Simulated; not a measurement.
Results of a calculation; reference values are marked as such.
Md0.5+, 100.5 electrons, occupied as [Xe] 4f(up 7, down 6.5) 5d10 5f13 6s2 6p6 7s2 (fractional occupations, a model configuration). Level of theory: scalar-relativistic Kohn-Sham, PBE, spin-polarised, spherical densities, point nucleus; open shells are filled with parallel spins first (spin-orbit coupling, left out, can overturn this in heavy ions) (a radial shooting solver on a logarithmic mesh with Libxc functionals).

Unscreened Slater integrals over Kohn-Sham orbitals (eV). They are taken over the spin-up orbitals.

integral,value
"F0(7s,7s)",7.0617
"F0(7s,5f)",9.0162
"G3(7s,5f)",0.42563
"F0(7s,6p)",8.7155
"G1(7s,6p)",0.89849
"F0(5f,5f)",23.874
"F2(5f,5f)",11.753
"F4(5f,5f)",7.6601
"F6(5f,5f)",5.6224
"F0(5f,6p)",18.069
"F2(5f,6p)",7.6377
"G2(5f,6p)",4.7544
"G4(5f,6p)",3.5200
"F0(6p,6p)",15.723
"F2(6p,6p)",8.5556

Derived for the open shells (J is the average intra-shell exchange parameter used in DFT+U). 5f: F4/F2 = 0.652, F6/F2 = 0.478, J = (286 F2 + 195 F4 + 250 F6)/6435 = 0.9729 eV.

Timing: the run behind this needed 0.54 s of wall time on one thread (processor not recorded).
